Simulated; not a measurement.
All-electron atom: Bh in [Rn] 5f14 6d5.5 7s1.5 (fractional occupations, a model configuration). Method: Dirac Kohn-Sham, OLYP, spin-unpolarised, spherical densities, point nucleus; open shells fill j = l - 1/2 first; computed with a radial shooting solver on a logarithmic mesh with Libxc functionals.

Unscreened Slater integrals over Kohn-Sham orbitals (eV). Large and small components are both included.

F0(6d5/2,6d5/2): 10.450
F2(6d5/2,6d5/2): 5.2638
F4(6d5/2,6d5/2): 3.4205
F0(6d5/2,6d3/2): 10.997
F2(6d5/2,6d3/2): 5.5556
G2(6d5/2,6d3/2): 5.5250
G4(6d5/2,6d3/2): 3.6070
F0(6d5/2,7s1/2): 9.1495
G2(6d5/2,7s1/2): 3.7171
F0(6d5/2,5f7/2): 13.665
F2(6d5/2,5f7/2): 3.5766
F4(6d5/2,5f7/2): 1.7111
G1(6d5/2,5f7/2): 1.3343
G3(6d5/2,5f7/2): 1.1180
G5(6d5/2,5f7/2): 0.87708
F0(6d3/2,6d3/2): 11.630
F2(6d3/2,6d3/2): 5.9542
F0(6d3/2,7s1/2): 9.4822
G2(6d3/2,7s1/2): 3.4308
F0(6d3/2,5f7/2): 14.924
F2(6d3/2,5f7/2): 4.2987
G3(6d3/2,5f7/2): 1.4724
G5(6d3/2,5f7/2): 1.1455
F0(7s1/2,7s1/2): 8.4160
F0(7s1/2,5f7/2): 10.842
G3(7s1/2,5f7/2): 0.44172
F0(5f7/2,5f7/2): 29.233
F2(5f7/2,5f7/2): 14.735
F4(5f7/2,5f7/2): 9.7429
F6(5f7/2,5f7/2): 7.2063

The calculation behind this took 0.19 s (wall time) on one thread (processor not recorded).
